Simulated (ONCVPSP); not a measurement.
**Po (Z = 84): excitation energies, all-electron against ONCV**

ONCVPSP 4.0.1 input, shortened (lines: element, Z, core and valence counts, functional; n l f; lmax; l rc ep ncon nbas qcut; lloc lpopt rc5 dvloc0; l nproj debl; icmod fcfact rcfact), PBE, scalar-relativistic:

```
  Po 84.00   12    3        4      upf
    1    0    2.00
    2    0    2.00
    2    1    6.00
    3    0    2.00
    3    1    6.00
    3    2   10.00
    4    0    2.00
    4    1    6.00
    4    2   10.00
    4    3   14.00
    5    0    2.00
    5    1    6.00
    5    2   10.00
    6    0    2.00
    6    1    4.00
    2
    0    1.60    0.00    5    9    3.60
    1    2.00    0.00    4    9    4.20
    2    1.10    0.00    4    8    8.80
    4    5    1.00    0.00
    0    2    3.10
    1    3    1.00
    2    3    1.30
    3    2.50    1.40
```

Energies are relative to the spin-unpolarised reference configuration 5d10 6s2 6p4; without spin polarisation the order of configurations can differ from experiment.

Question: Give the all-electron excitation energy and the error of the potential for: 5d10 6s2 6p3; 5d10 6s2 6p2; 5d10 6s2 6p1; 5d9 6s2 6p4.

Answer:

| valence configuration | charge | ΔE all-electron (eV) | error AE − PS (meV) |
| --- | --- | --- | --- |
| 5d10 6s2 6p3 | +1 | 9.210 | -5.0 |
| 5d10 6s2 6p2 | +2 | 26.205 | -15 |
| 5d10 6s2 6p1 | +3 | 51.714 | -28 |
| 5d9 6s2 6p4 | +1 | 39.724 | -193 |

Levels in the configuration 5d10 6s2 6p2:

```tsv
level	all-electron (eV)	pseudo (eV)
5d	-51.473	-51.365
6s	-33.968	-33.960
6p	-21.157	-21.159
```

Note: ghosts flagged at negative energy: s at -146.6 eV, p at -265.8 eV, p at -85.8 eV, d at -904.4 eV; GHOST(+) flagged for s at 193.9 eV, p at 461.8 eV. A true bound ghost makes a file unfit for plane-wave use.

Run time: the ONCVPSP run behind this took 5.5 s on one thread (processor not recorded).
